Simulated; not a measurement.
Species: Si9+. Configuration: 1s1.5 2s2 2p1.5 (fractional occupations, a model configuration).

All-electron calculation, non-relativistic Kohn-Sham, r2SCAN, spin-polarised, spherical densities, point nucleus; open shells are filled with parallel spins first; meta-GGA in the generalised Kohn-Sham scheme. Program: a radial shooting solver on a logarithmic mesh with Libxc functionals.

Energy parts (eV):
part                      energy
total                  -5601.180
kinetic                 5597.343
electron-nucleus      -11887.704
Hartree                  983.305
exchange-correlation    -294.124

Orbitals (lengths in bohr, moments of r in powers of bohr; r(max) is where P^2 peaks):
orbital  occ.  eigenvalue (eV)     <r>   r(max)  <1/r>    <r^2>
1s up       1        -2219.818  0.1097  0.07228  13.76  0.01613
1s down   0.5        -2182.502  0.1098  0.07244  13.74  0.01618
2s up       1        -420.3520  0.4820   0.4100  3.064   0.2721
2s down     1        -408.1062  0.4896   0.4152  3.001   0.2807
2p up     1.5        -389.0822  0.4212   0.3306  3.009   0.2152
2p down     0        -373.0238  0.4324   0.3406  2.935   0.2269

The highest occupied level is 2p up at -389.08 eV. Summed over all electrons, <r^2> = 0.8998 bohr^2, which gives a Langevin (diamagnetic) susceptibility term of -0.713 x 10^-6 cm^3/mol. The electron density at the nucleus is 1427 e/bohr^3. Spin moment in Bohr magnetons: 2.

Run time: the run behind this took 0.06 s of wall time on one thread (processor not recorded).
